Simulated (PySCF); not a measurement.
From one molecule to another.

First species: ZrMe4, C4H12Zr (singlet state).
SMILES: `[CH3][Zr]([CH3])([CH3])[CH3]`

Second species: C4H10O.
Structure used (PBE0-D3(BJ)/def2-SVP), in Å, numbered top down from 1:
```
atom  x, y, z in Å
C1     0.1659   -1.3622   -0.4509
C2    -0.0896   -0.0179    0.2284
C3    -0.8898    0.9057   -0.6881
C4     1.2224    0.6363    0.6360
O5    -0.7989   -0.2221    1.4401
H6     0.7540   -1.2469   -1.3743
H7     0.7103   -2.0325    0.2306
H8    -0.7864   -1.8486   -0.7210
H9    -1.0984    1.8574   -0.1771
H10   -0.3488    1.1202   -1.6224
H11   -1.8544    0.4451   -0.9600
H12    1.8466    0.8552   -0.2427
H13    1.7825   -0.0275    1.3108
H14    1.0234    1.5762    1.1716
H15   -1.6390   -0.6384    1.2190
```

Levels: B3LYP/def2-SVPD for dipole moment, HOMO energy, LUMO energy, HOMO–LUMO gap and static isotropic polarisability; TDDFT B3LYP/def2-SVPD for lowest singlet excitation; TDA B3LYP/def2-SVPD for lowest triplet excitation (Tamm–Dancoff); PBE0-D3(BJ)/def2-SVP for rotational constant A and rotational constant C. Geometries: PBE0-D3(BJ)/def2-SVP. Each species is one conformer at its optimised geometry, gas phase (atoms past krypton carry core potentials, spin–orbit coupling is left out); the electronic structure was computed with PySCF and density fitting.

The conformers computed, where there is a choice (atom-mapped SMILES and torsion angles):
- `[CH3:1][C:2]([CH3:3])([CH3:4])[OH:5]`: H–O5–C2–C1 -61°

Which has the higher static isotropic polarisability?

The first: 102.5 au against 57.2 au, a difference of 45.3 au.

Which has the higher dipole moment?

The second: 1.62 D against 0.01 D, a difference of 1.61 D.

Which of the two has the higher S1 energy, and by how much?

The second: 6.69 eV against 4.65 eV, a difference of 2.04 eV.

Which has the higher rotational constant A?

The second: 4.745 GHz against 2.293 GHz, a difference of 2.452 GHz.

Which has the higher rotational constant C?

The second: 4.526 GHz against 2.284 GHz, a difference of 2.242 GHz.

Which of the two has the higher HOMO energy, and by how much?

The first: -7.20 eV against -7.61 eV, a difference of 0.41 eV.

Which of the two has the higher HOMO–LUMO gap, and by how much?

The second: 7.74 eV against 6.21 eV, a difference of 1.53 eV.

Which has the higher LUMO energy?

The second: 0.13 eV against -0.99 eV, a difference of 1.12 eV.

On the first: The polarisability is 15.19 Å³ as a volume (1 au = 0.148185 Å³). The vertical singlet–triplet gap S1 − T1 is 0.23 eV (TDDFT singlet less Tamm–Dancoff triplet). Atoms past krypton carry effective core potentials; spin–orbit coupling is left out.

On the second: The polarisability is 8.48 Å³ as a volume (1 au = 0.148185 Å³), or 1.36 au for each of the 42 electrons.

Wall-clock times with 15 to 17 atoms in the input: TDDFT B3LYP/def2-SVPD (2 runs), 32 to 97 s each; PBE0-D3(BJ)/def2-SVP geometry optimisation (2 runs), 32 s to 9.6 min each. They ran on one thread of Intel Xeon at 2.5 GHz (where recorded). The times give a sense of scale, and aren't a controlled comparison. Some hosts were shared, so the times are rough.
